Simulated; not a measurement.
Ru(C5H4Me)(CO)2(COMe) (C₁₀H₁₀O₃Ru). The state is a triplet with charge 0. Geometry PBE-D4/def2-SVP; atoms count from 1.

Cartesian coordinates in Å:
```
Ru -0.098 -0.831 0.160
C -0.917 0.958 -1.294
C -0.631 0.987 -2.765
C -2.113 0.466 -0.667
C -2.018 0.699 0.736
C -0.799 1.433 0.982
C -0.128 1.602 -0.259
H 0.457 0.972 -2.969
H -1.043 1.911 -3.225
H -1.090 0.123 -3.283
H -2.916 -0.082 -1.176
H -2.758 0.413 1.494
H -0.455 1.790 1.961
H 0.824 2.123 -0.420
C 1.412 -1.337 -0.749
O 2.376 -1.633 -1.344
C -0.953 -2.565 -0.234
O -1.015 -3.730 -0.135
C 0.980 -0.857 1.884
C 2.384 -0.361 2.114
O 0.286 -1.369 2.750
H 2.666 -0.437 3.183
H 3.081 -0.961 1.494
H 2.468 0.686 1.763
```

In the def2 sets Ru takes a core potential; there is no spin–orbit coupling. Single mean-field runs in def2-TZVP are fitted with def2-universal-jkfit. At PBE0-D4/def2-TZVP a singlet of charge 0 lies 2.41 eV below the triplet, each at its own geometry.

(1) Estimate the Mulliken populations from the PBE0/def2-TZVP orbitals of the program.

(2) Where does the spin sit?

(3) And the Mayer bond orders between bonded heavy atoms (over 0.3)?

Results:

(1) 
| atom | charge (e) | spin (α − β) | d electrons |
| --- | --- | --- | --- |
| Ru1 | 0.42 | 1.04 | 6.61 |
| C2 | 0.12 | 0.03 | – |
| C3 | -0.44 | -0.01 | – |
| C4 | -0.21 | 0.15 | – |
| C5 | -0.13 | 0.08 | – |
| C6 | -0.15 | 0.06 | – |
| C7 | -0.20 | 0.11 | – |
| H8 | 0.14 | 0.00 | – |
| H9 | 0.15 | 0.00 | – |
| H10 | 0.15 | 0.00 | – |
| H11 | 0.14 | -0.01 | – |
| H12 | 0.15 | -0.01 | – |
| H13 | 0.14 | 0.00 | – |
| H14 | 0.15 | -0.01 | – |
| C15 | -0.03 | -0.05 | – |
| O16 | -0.16 | -0.02 | – |
| C17 | -0.05 | 0.27 | – |
| O18 | -0.13 | 0.12 | – |
| C19 | 0.12 | 0.05 | – |
| C20 | -0.38 | 0.01 | – |
| O21 | -0.24 | 0.19 | – |
| H22 | 0.14 | 0.01 | – |
| H23 | 0.16 | 0.00 | – |
| H24 | 0.15 | 0.00 | – |
Mulliken values and Mayer orders depend strongly on the basis.

(2) Summed by element: Ru 1.04, C 0.69, H -0.02, O 0.29, of 2 unpaired in all. Largest on single atoms: Ru1 1.04, C17 0.27, O21 0.19.

(3) Ru1–C2 0.34 (2.45 Å); Ru1–C15 1.29 (1.83 Å); Ru1–C17 1.02 (1.97 Å); Ru1–C19 0.89 (2.03 Å); C2–C3 0.97 (1.50 Å); C2–C4 1.24 (1.44 Å); C2–C7 1.14 (1.45 Å); C4–C5 1.32 (1.43 Å); C5–C6 1.24 (1.44 Å); C6–C7 1.33 (1.42 Å); C15–O16 2.17 (1.17 Å); C17–O18 2.19 (1.17 Å); C19–C20 0.94 (1.51 Å); C19–O21 1.89 (1.22 Å).
